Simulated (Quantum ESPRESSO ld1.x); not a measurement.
The run below uses ld1.x (Quantum ESPRESSO 7.5).

```
 &input
    atom='Cf',
    iswitch=1,
    rel=2,
    dft='PW91',
    config='[Kr] 4d10 4f4',
    rel_dist='average',
    lsmall=.true.,
    prefix='ld1',
    max_out_wfc=37,
    file_charge='ld1.rho',
 /
```

Command: `OMP_NUM_THREADS=1 ld1.x < ld1.in > ld1.out`

It prints (banner and zero overlaps left out):

```
     Program LD1 v.7.5 starts

     --------------------------- All-electron run ----------------------------

     dirac relativistic calculation

     atomic number is 98.00
     dft =PW91   lsd =0 sic =0 latt =0  beta=0.20 tr2=1.0E-14
     Exchange-correlation= PW91
                           (   1   4   2   2   0   0   0)
     mesh =2149 r(mesh) =  99.38811 a.u. xmin = -8.00 dx = 0.00800
     1 Ry =  13.60569312 eV, c = 137.03599908

     n l j   nl                  e(Ry)          e(Ha)          e(eV)
     Spin orbit split results
     1 0 0.5 1S 1( 2.00)    -10118.4338     -5059.2169   -137668.3049
     2 0 0.5 2S 1( 2.00)     -2066.7692     -1033.3846    -28119.8269
     2 1 0.5 2P 1( 2.00)     -2001.5237     -1000.7619    -27232.1177
     2 1 1.5 2P 1( 4.00)     -1613.7093      -806.8546    -21955.6331
     3 0 0.5 3S 1( 2.00)      -649.3497      -324.6749     -8834.8529
     3 1 0.5 3P 1( 2.00)      -620.2052      -310.1026     -8438.3210
     3 1 1.5 3P 1( 4.00)      -528.2310      -264.1155     -7186.9488
     4 0 0.5 4S 1( 2.00)      -274.9475      -137.4737     -3740.8512
     4 1 0.5 4P 1( 2.00)      -261.7258      -130.8629     -3560.9616
     4 1 1.5 4P 1( 4.00)      -233.6608      -116.8304     -3179.1170
     3 2 1.5 3D 1( 4.00)      -484.1513      -242.0756     -6587.2139
     3 2 2.5 3D 1( 6.00)      -466.1922      -233.0961     -6342.8677
     4 2 1.5 4D 1( 4.00)      -213.5421      -106.7711     -2905.3883
     4 2 2.5 4D 1( 6.00)      -208.1720      -104.0860     -2832.3237
     4 3 2.5 4F 1( 1.71)      -183.3939       -91.6970     -2495.2018
     4 3 3.5 4F 1( 2.29)      -181.7541       -90.8771     -2472.8908
     Averaged results
     1 0     1S 1( 2.00)    -10118.4338     -5059.2169   -137668.3049
     2 0     2S 1( 2.00)     -2066.7692     -1033.3846    -28119.8269
     2 1     2P 1( 6.00)     -1742.9808      -871.4904    -23714.4613
     3 0     3S 1( 2.00)      -649.3497      -324.6749     -8834.8529
     3 1     3P 1( 6.00)      -558.8890      -279.4445     -7604.0728
     4 0     4S 1( 2.00)      -274.9475      -137.4737     -3740.8512
     4 1     4P 1( 6.00)      -243.0158      -121.5079     -3306.3985
     3 2     3D 1(10.00)      -473.3758      -236.6879     -6440.6062
     4 2     4D 1(10.00)      -210.3200      -105.1600     -2861.5495
     4 3     4F 1( 4.00)      -182.4569       -91.2285     -2482.4527

     final scf error:  3.5E-16 reached in  31 iterations

     Etot =  -63215.236002 Ry,  -31607.618001 Ha, -860087.101736 eV

     Ekin =   81509.019008 Ry,   40754.509504 Ha, 1108986.699381 eV
     Encl = -158258.460609 Ry,  -79129.230304 Ha,-2153216.049160 eV
     Eh   =   14434.838758 Ry,    7217.419379 Ha,  196395.986422 eV
     Exc  =    -900.633159 Ry,    -450.316580 Ha,  -12253.738379 eV

     normalization and overlap integrals

     s(1S/1S) =  1.000000  <r> =   0.0124  <r2> =    0.0002  r(max) =   0.0072
     s(2S/2S) =  1.000000  <r> =   0.0511  <r2> =    0.0032  r(max) =   0.0438
     s(2P/2P) =  1.000000  <r> =   0.0410  <r2> =    0.0021  r(max) =   0.0315
     s(2P/2P) =  1.000000  <r> =   0.0521  <r2> =    0.0033  r(max) =   0.0404
     s(3S/3S) =  1.000000  <r> =   0.1328  <r2> =    0.0203  r(max) =   0.1238
     s(3P/3P) =  1.000000  <r> =   0.1243  <r2> =    0.0182  r(max) =   0.1143
     s(3P/3P) =  1.000000  <r> =   0.1436  <r2> =    0.0240  r(max) =   0.1331
     s(4S/4S) =  1.000000  <r> =   0.2759  <r2> =    0.0860  r(max) =   0.2690
     s(4P/4P) =  1.000000  <r> =   0.2718  <r2> =    0.0841  r(max) =   0.2648
     s(4P/4P) =  1.000000  <r> =   0.3032  <r2> =    0.1043  r(max) =   0.2961
     s(3D/3D) =  1.000000  <r> =   0.1234  <r2> =    0.0178  r(max) =   0.1022
     s(3D/3D) =  1.000000  <r> =   0.1289  <r2> =    0.0193  r(max) =   0.1072
     s(4D/4D) =  1.000000  <r> =   0.2921  <r2> =    0.0979  r(max) =   0.2800
     s(4D/4D) =  1.000000  <r> =   0.3006  <r2> =    0.1035  r(max) =   0.2891
     s(4F/4F) =  1.000000  <r> =   0.2737  <r2> =    0.0852  r(max) =   0.2348
     s(4F/4F) =  1.000000  <r> =   0.2775  <r2> =    0.0874  r(max) =   0.2386

     ------------------------ End of All-electron run ------------------------
```

Run on one thread of a shared host, so times are rough (Intel(R) Xeon(R) Processor @ 2.60GHz): 0.43 s of CPU time, 1.3 s wall, 31 iterations on 2149 mesh points.
